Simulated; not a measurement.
Values are calculated unless marked as measured or tabulated.
The francium ion Fr3+, configuration [Hg] 6p4. Level of theory: scalar-relativistic Kohn-Sham, PBE, spin-polarised, spherical densities, finite nucleus; open shells are filled with parallel spins first (spin-orbit coupling, left out, can overturn this in heavy ions); Fermi nuclear charge, rms radius 5.6951 fm (a radial shooting solver on a logarithmic mesh with Libxc functionals).

Unscreened Slater integrals over Kohn-Sham orbitals (cm^-1). They are taken over the spin-up orbitals.

\begin{tabular}{lr}
integral & value \\ \hline
F0(6p,6p) & 95412 \\
F2(6p,6p) & 52666 \\
F0(6p,6s) & 103480 \\
G1(6p,6s) & 65579 \\
F0(6p,5d) & 115800 \\
F2(6p,5d) & 38999 \\
G1(6p,5d) & 12951 \\
G3(6p,5d) & 11910 \\
F0(6s,6s) & 115270 \\
F0(6s,5d) & 135460 \\
G2(6s,5d) & 25467 \\
F0(5d,5d) & 191530 \\
F2(5d,5d) & 101360 \\
F4(5d,5d) & 68571 \\
\end{tabular}

Derived for the open shells (J is the average intra-shell exchange parameter used in DFT+U). 6p: J = F2/5 = 10530 cm^-1.

The run behind this took 0.28 s of wall time on one thread (processor not recorded).
